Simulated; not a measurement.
The same ligand exchange along the group B, Al, Ga.

Computed with an electronic-structure code on PBE0-D4/def2-TZVP structures; ΔE is electronic, products minus reactants. CBS: MP2 limit from def2 TZ/QZ plus the TZ coupled-cluster correction, frozen cores. Functionals use def2-TZVPP. B3LYP here is the variant with VWN-RPA as its local correlation; programs differ in this. For Br, Ga outer-core shells are correlated without core-valence functions, which leaves a few kJ/mol of doubt a bond. Scalar relativity is left out up to krypton. One conformer a species, not always the lowest.

```tsv
reaction	B3LYP-D4 (kJ/mol)	PBE-D4 (kJ/mol)
`OB(Br)O[SiH3]` + `OC(F)[SiH3]` → `FC([SiH3])O[SiH3]` + `OB(O)Br`	8	8
`[OH][Al]([Br])[O][SiH3]` + `OC(F)[SiH3]` → `FC([SiH3])O[SiH3]` + `[OH][Al]([OH])[Br]`	24	21
`[OH][Ga]([Br])[O][SiH3]` + `OC(F)[SiH3]` → `FC([SiH3])O[SiH3]` + `[OH][Ga]([OH])[Br]`	16	13
```

Task: Give the CCSD(T)/CBS values in the same order. (Best estimate.)

Result: the program gave: 10, 25, 17 kJ/mol.

Largest T1 diagnostic: 0.012, for `FC([SiH3])O[SiH3]`.

Wall-clock times of runs on species here: PBE0-D4/def2-TZVP vibrational analysis (7 runs), 27 s to 2.2 min each. They ran on 2 to 4 threads of various AMD EPYC and Arm Neoverse processors (where recorded), plus one NVIDIA H100 GPU for 2 of the runs. Some shared hosts and GPUs; development build.
